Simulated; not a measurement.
Polarisabilities and homonuclear dispersion coefficients (atomic units). Method: non-relativistic Kohn-Sham, LDA (Slater exchange, Perdew-Wang correlation), spin-unpolarised, spherical densities, point nucleus; computed with a radial shooting solver on a logarithmic mesh with Libxc functionals. Response by self-consistent Sternheimer equations with the Hartree and adiabatic LDA kernel. For heavy and open-shell atoms this level of theory can miss by tens of per cent. "Uncoupled" leaves out the induced potential. Quadrupole and octupole values are given only where no p, d or f shell is open. The Sternheimer factor gamma scales a distant field gradient at the nucleus by 1 - gamma.

species  configuration  alpha1 (bohr^3)  alpha1, uncoupled  alpha2 (bohr^5)  alpha3 (bohr^7)     C6    C8  Sternheimer gamma  recommended alpha1
Cf+      [Rn] 5f10 7s1            103.1              151.2                -                -   1011     -                  -                   -
Pb            [Hg] 6p2            70.97              111.4                -                -  869.4     -                  -            47 +/- 3
Ag+          [Kr] 4d10            10.13              15.61            62.45            417.3  60.04  1340              -26.6                   -
Pr3+          [Xe] 4f2            7.327              13.15                -                -  45.10     -                  -                   -

Recommended values: Schwerdtfeger and Nagle, table of static dipole polarisabilities (2023 update), measured or computed.

Beside tabulated values, note that relativity, absent from the non-relativistic runs, is large for the heavy elements, and spin-unpolarised runs miss the spin-polarisation part of the exchange energy of open shells.

Time and hardware: 4 timed runs behind this took 0.48 to 3.8 s of wall time each, on one thread (processor not recorded).
